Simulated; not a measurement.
Pulling on the Ge1–H2 bond in FGeH (SMILES [F][GeH]) (multiplicity 1 held, fragments rigid). Energies count from the point at 1.615 Å.
Geometry at that point (charge 0, multiplicity 1):
| atom | x (Å) | y (Å) | z (Å) |
|---|---|---|---|
| Ge | -0.1137 | -0.2269 | 0.2808 |
| H | -0.9845 | -1.0535 | -0.7992 |
| F | 0.5137 | 0.9238 | -0.9095 |

R- and RO- levels are restricted; in cc, def2 and unpolarised 6-31G sets they are followed outwards from rest. Active spaces are followed from a long bond inwards. Levels need not reach the same state.

Cores are frozen in the correlated methods. Filled d and f shells under p-block atoms count as core.

Programs: an electronic-structure code with Gaussian orbitals.

R-PBE/cc-pVTZ gives 90.88 kcal/mol for the energy at R = 5.168 Å.

Problem. Predict the shift from PBE, with its sign, for: R-r2SCAN/cc-pVTZ, R-B3LYP/cc-pVTZ, R-wB97X-V/cc-pVTZ, R-MP2/cc-pVTZ, R-CCSD(T)/cc-pVTZ, SC-NEVPT2 on CASSCF(2,2)/cc-pVTZ, FIC-MRCISD+Q on CASSCF(2,2)/cc-pVTZ.

Solution. R-r2SCAN/cc-pVTZ 8.51; R-B3LYP/cc-pVTZ 10.00; R-wB97X-V/cc-pVTZ 40.06; R-MP2/cc-pVTZ 9.21; R-CCSD(T)/cc-pVTZ -35.60; SC-NEVPT2 on CASSCF(2,2)/cc-pVTZ -24.64; FIC-MRCISD+Q on CASSCF(2,2)/cc-pVTZ -20.24 kcal/mol. 4 of 7 lie above PBE; the widest gap is to R-wB97X-V/cc-pVTZ. Restricted CCSD(T) breaks down at so long a bond (T1 = 0.128): its value, below both multireference ones, is a failure of the method and not the bond's true energy.

Doubts at one or more of the structures used: a restricted determinant that unrestricted orbitals would lower (R-PBE/cc-pVTZ, R-r2SCAN/cc-pVTZ, R-B3LYP/cc-pVTZ, R-wB97X-V/cc-pVTZ, R-MP2/cc-pVTZ, R-CCSD(T)/cc-pVTZ); other coupled-cluster roots lie near (R-CCSD(T)/cc-pVTZ); T1 above 0.05 (R-CCSD(T)/cc-pVTZ).
